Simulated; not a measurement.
All values below come from an electronic-structure code with PBE/cc-pVTZ // PBE0-D3(BJ)/def2-TZVP.

Input:
```yaml
crystal:
  periodic: [false, false, false]
  atoms:
    - { symbol: Ge, position_ang: [-0.000514, 0.513343, -0.000001] }
    - { symbol: H, position_ang: [-1.334055, -0.258009, 0.000005] }
    - { symbol: H, position_ang: [1.334569, -0.255336, -0.000004] }
basis:
  gaussian: { orbitals: cc-pVTZ }
hamiltonian:
  xc: pbe
magnetization:
  spin_polarized: true
  initial_magnetization: 2
```

Output:

```
WARN dft: RAYON_NUM_THREADS=2 ignored (pool sized by the plan → 2); use --threads N
Functional definition: PBE
477 factors; their error is unknown
mean field evaluation 1: about -56539.7536 eV, gradient 1.3e1 eV
mean field evaluation 2: about -56539.9960 eV, gradient 1.2e1 eV
mean field evaluation 4: about -56540.4501 eV, gradient 2.5e-1 eV
mean field evaluation 8: about -56540.4469 eV, gradient 4.0e-2 eV
mean field -56540.44690162 eV, -2077.8230991430 hartree, gradient 2.8e-5 eV, S^2 2.001883; 0 other end points of the search recorded, 0 dependent functions left out
reference -56540.44693598 eV, -2077.8231004058 hartree; 18, 16 occupied and 53, 55 virtual orbitals, 477 factors
Total energy: -56540.44693598 eV, -2077.8231004058 hartree
```
